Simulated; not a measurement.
Reactions of C₂H₅AlS (`C=[C]([AlH2])S`).

Computed with an electronic-structure code on PBE0-D4/def2-TZVP structures; ΔE is electronic, products minus reactants. CCSD(T)/CBS adds triple-zeta CCSD(T) − MP2 to the extrapolated MP2 energy (def2 sets, frozen cores). This one scheme is used for every species. Functionals use def2-TZVPP. For Br, Ge outer-core shells are correlated without core-valence functions, which leaves a few kJ/mol of doubt a bond. Scalar relativity is left out up to krypton. One conformer a species, not always the lowest. Close contacts that the SMILES don't draw, and that count in the energies: S···Si 2.59 Å in `C1[SiH2]CS1`; S···Al 2.51 Å in `[AlH2][SiH]1CSC1`.

```csv
reaction,CCSD(T)/CBS(def2) (kcal/mol)
`C=[C]([AlH2])S` + `N[SiH2]O[SiH3]` → `[AlH2][NH][SiH2]O[SiH3]` + `C=CS`,-21.3
`C=[C]([AlH2])S` + `C[S][GeH3]` → `C[S][AlH2]` + `C=[C](S)[GeH3]`,-11.3
`C=[C]([AlH2])S` + `C1[SiH2]CS1` → `[AlH2][SiH]1CSC1` + `C=CS`,-5.5
`C=[C]([AlH2])S` + `O=C[SiH2][SiH2]F` → `O=C[SiH2][SiH2][AlH2]` + `C=C(F)S`,?
`C=[C]([AlH2])S` + `O[SiH](O)Br` → `O[SiH](Br)[O][AlH2]` + `C=CS`,-35.4
`C=[C]([AlH2])S` + `CBF` → `C[B](F)[AlH2]` + `C=CS`,15.6
`C=[C]([AlH2])S` + CH₃SH → `C=[C]([AlH2])SC` + H₂S,-1.5
`C=[C]([AlH2])S` + HCl → `C=C(S)Cl` + `[AlH3]`,20.1
`C=[C]([AlH2])S` + `CB[SiH2]N` → `CB[SiH2][AlH2]` + `C=C(N)S`,?
`C=[C]([AlH2])S` + `OC=S` → `[AlH2][O]C=S` + `C=CS`,?
```

Task: Fill in the missing values. (An estimate is asked.)

Result: the program gave: `C=[C]([AlH2])S` + `O=C[SiH2][SiH2]F` → `O=C[SiH2][SiH2][AlH2]` + `C=C(F)S`: +49.3 kcal/mol; `C=[C]([AlH2])S` + `CB[SiH2]N` → `CB[SiH2][AlH2]` + `C=C(N)S`: +20.7 kcal/mol; `C=[C]([AlH2])S` + `OC=S` → `[AlH2][O]C=S` + `C=CS`: -28.7 kcal/mol.

Largest T1 diagnostic: 0.018, for `[AlH2][O]C=S`.

Wall times of runs on species here (2 to 13 atoms): PBE0-D4/def2-TZVPP single point (27 runs), 0.2 to 5.5 s each; PBE0-D4/def2-TZVP vibrational analysis (23 runs), 1.5 s to 4.4 min each. They ran on 2 to 4 threads of various AMD EPYC, Arm Neoverse and Intel Xeon processors (where recorded). Some hosts were shared with other jobs. The program was a development build.
